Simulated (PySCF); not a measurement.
## Core levels of `[O+]#[C-]->[Mo](<-[C-]#[O+])(<-[C-]#[O+])(<-[C-]#[O+])(<-[C-]#[O+])<-[C-]#[O+]`, C₆MoO₆

Cartesian coordinates in Å; atom numbers follow the order of the lines, from 1:
```xyz
13

Mo    0.0035   -0.0040    0.0018
C    -0.0179   -0.0152    2.0545
O    -0.0327   -0.0209    3.1956
C     0.0210    0.0091   -2.0508
O     0.0292    0.0176   -3.1920
C     2.0564   -0.0008    0.0206
O     3.1977    0.0005    0.0309
C    -2.0489   -0.0088   -0.0194
O    -3.1901   -0.0126   -0.0330
C     0.0004    2.0486    0.0135
O    -0.0026    3.1898    0.0205
C     0.0065   -2.0571   -0.0079
O     0.0080   -3.1982   -0.0122
```

[PySCF 2.14.0: core levels; PBE0/pcJ-2 (dyall-v3z on Mo), no solvent, finite nuclei, structure from PBE0-D3(BJ)/def2-SVP]

Spinor energies are not binding energies: they lack relaxation and carry the functional's self-interaction error, while the splittings of deep shells compare well with spectra.

Question: List the spinor energies −ε of Mo1 between 25 eV and 9 keV with their spin–orbit splittings (2c X2C, spin–orbit coupling included (SNSO)).

Answer: 
```tsv
shell	−ε (eV)	splitting (eV)
2s	2827.1	
2p1/2	2598.5	106.38
2p3/2	2492.1	
3s	490.8	
3p1/2	403.4	17.77
3p3/2	385.7	
3d3/2	231.55	3.30
3d5/2	228.26	
4s	69.62	
4p1/2	44.26	2.50
4p3/2	41.76
```

Run time: the PBE0/pcJ-2 Mo:dyall-v3z NMR shielding run behind this (13 atoms in its input) needed 31 min of wall time on 4 threads of Intel Xeon Platinum 8488C, with a peak memory of 8 GiB. The host was shared with other jobs, which can slow a run.
